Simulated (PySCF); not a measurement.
PF2Br.
Atom-mapped SMILES: `[F:1][P:2]([F:3])[Br:4]`

Method: PySCF 2.14.0, PBE0-D3(BJ)/def2-SVP geometry optimisation, gas phase; density fitting, grid level 1; the optimiser is geomeTRIC in internal coordinates, started from a GFN2-xTB structure.

Step 1: E = -84738.2799 eV
```
atom  x, y, z in Å  |  force x, y, z in eV/Å
F1     -0.6209   -0.3596   -1.2976   -0.030  -0.638  -0.899
P2     -0.5271    0.4422    0.0449    0.519  -0.050   1.680
F3     -0.5360   -0.8115    1.0841   -0.332   0.530  -0.618
Br4     1.6930    0.7426    0.1694   -0.157   0.158  -0.162
```

Step 2: E = -84738.3236 eV
```
atom  x, y, z in Å  |  force x, y, z in eV/Å
F1     -0.6156   -0.3657   -1.2939    0.025  -0.273  -0.370
P2     -0.5096    0.4388    0.0673    0.212  -0.077   0.795
F3     -0.5702   -0.8207    1.0765   -0.094   0.325  -0.356
Br4     1.7045    0.7612    0.1510   -0.142   0.025  -0.070
```

Question: Estimate the geometry and energy of step 3. (The exact step hangs on the optimiser's Hessian estimate; all steps are aligned on step 2, rigid shifts and turns removed.)

Answer: E = -84738.3352 eV, largest force 0.061 eV/Å
```
atom  x, y, z in Å  |  force x, y, z in eV/Å
F1     -0.6005   -0.3699   -1.2856   -0.016   0.024  -0.038
P2     -0.5025    0.4414    0.0893    0.033  -0.046  -0.020
F3     -0.5890   -0.8235    1.0641   -0.013   0.002   0.039
Br4     1.7010    0.7656    0.1331   -0.005   0.020   0.019
```

The energy changes by -0.0116 eV. The first-order estimate −F·Δx gives -0.0243 eV and the mean of the old and new forces, exact on a quadratic surface, -0.0114 eV. The step makes an angle of 57° with the force vector and moves no atom by more than 0.023 Å.

The cost below is that of the whole optimisation. Time: 14 s; peak memory 0.37 GiB. Hardware: an Intel Xeon Platinum 8488C with one thread, no GPU, shared host.
